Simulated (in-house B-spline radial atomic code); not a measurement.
The outermost shell (largest non-relativistic mean radius) with and without relativity; Dirac values are averaged over j. Computed with a radial B-spline atomic code at the basis-set limit: non-relativistic Hartree-Fock and Dirac-Hartree-Fock, averages of the configuration (point nuclei without relativity, finite nuclei with it).

```json
{"ion": "B", "configuration": "[He] 2s2 2p1", "outermost shell": "2p", "radius non-relativistic (bohr)": "2.2048", "radius Dirac (bohr)": "2.205", "radius change (%)": "0.011121", "level non-relativistic (eV)": "-8.432", "level Dirac (eV)": "-8.4288", "spin-orbit splitting (eV)": "0.0025293"}
{"ion": "O", "configuration": "[He] 2s2 2p4", "outermost shell": "2p", "radius non-relativistic (bohr)": "1.2391", "radius Dirac (bohr)": "1.2391", "radius change (%)": "-0.00099783", "level non-relativistic (eV)": "-16.767", "level Dirac (eV)": "-16.758", "spin-orbit splitting (eV)": "0.039202"}
{"ion": "Cu", "configuration": "[Ar] 3d10 4s1", "outermost shell": "4s", "radius non-relativistic (bohr)": "3.3311", "radius Dirac (bohr)": "3.2615", "radius change (%)": "-2.0901", "level non-relativistic (eV)": "-6.490", "level Dirac (eV)": "-6.6606", "spin-orbit splitting (eV)": "-"}
{"ion": "Ga", "configuration": "[Ar] 3d10 4s2 4p1", "outermost shell": "4p", "radius non-relativistic (bohr)": "3.4243", "radius Dirac (bohr)": "3.4226", "radius change (%)": "-0.04723", "level non-relativistic (eV)": "-5.674", "level Dirac (eV)": "-5.6364", "spin-orbit splitting (eV)": "0.098205"}
{"ion": "Br", "configuration": "[Ar] 3d10 4s2 4p5", "outermost shell": "?", "radius non-relativistic (bohr)": "?", "radius Dirac (bohr)": "?", "radius change (%)": "?", "level non-relativistic (eV)": "?", "level Dirac (eV)": "?", "spin-orbit splitting (eV)": "?"}
{"ion": "Ag", "configuration": "[Kr] 4d10 5s1", "outermost shell": "5s", "radius non-relativistic (bohr)": "3.6565", "radius Dirac (bohr)": "3.4512", "radius change (%)": "-5.6152", "level non-relativistic (eV)": "-5.986", "level Dirac (eV)": "-6.4533", "spin-orbit splitting (eV)": "-"}
{"ion": "Ho", "configuration": "[Xe] 4f11 6s2", "outermost shell": "?", "radius non-relativistic (bohr)": "?", "radius Dirac (bohr)": "?", "radius change (%)": "?", "level non-relativistic (eV)": "?", "level Dirac (eV)": "?", "spin-orbit splitting (eV)": "?"}
{"ion": "Bi", "configuration": "[Xe] 4f14 5d10 6s2 6p3", "outermost shell": "6p", "radius non-relativistic (bohr)": "3.1365", "radius Dirac (bohr)": "3.0508", "radius change (%)": "-2.7328", "level non-relativistic (eV)": "-7.788", "level Dirac (eV)": "-7.8082", "spin-orbit splitting (eV)": "2.1036"}
{"ion": "Ra", "configuration": "[Rn] 7s2", "outermost shell": "?", "radius non-relativistic (bohr)": "?", "radius Dirac (bohr)": "?", "radius change (%)": "?", "level non-relativistic (eV)": "?", "level Dirac (eV)": "?", "spin-orbit splitting (eV)": "?"}
{"ion": "Pu", "configuration": "[Rn] 5f6 7s2", "outermost shell": "7s", "radius non-relativistic (bohr)": "5.1773", "radius Dirac (bohr)": "4.4608", "radius change (%)": "-13.839", "level non-relativistic (eV)": "-4.360", "level Dirac (eV)": "-5.1388", "spin-orbit splitting (eV)": "-"}
```

Task: Fill in the row of Br.

Result: outermost shell: 4p; radius non-relativistic (bohr): 2.1116; radius Dirac (bohr): 2.1042; radius change (%): -0.35136; level non-relativistic (eV): -12.438; level Dirac (eV): -12.413; spin-orbit splitting (eV): 0.56128.

Task: Fill in the row of Ho.

Result: outermost shell: 6s; radius non-relativistic (bohr): 4.6567; radius Dirac (bohr): 4.3763; radius change (%): -6.0201; level non-relativistic (eV): -4.840; level Dirac (eV): -5.1672.

Task: Fill in the row of Ra.

Result: outermost shell: 7s; radius non-relativistic (bohr): 5.5739; radius Dirac (bohr): 5.0328; radius change (%): -9.707; level non-relativistic (eV): -4.048; level Dirac (eV): -4.5233.

Task: Which member changes most?

Result: Plutonium (Pu): its 7s shell contracts by 13.8 %.

Run times: 20 timed runs behind this took 0.03 to 3.2 s of wall time each (median 0.53 s), on one thread (processor not recorded).
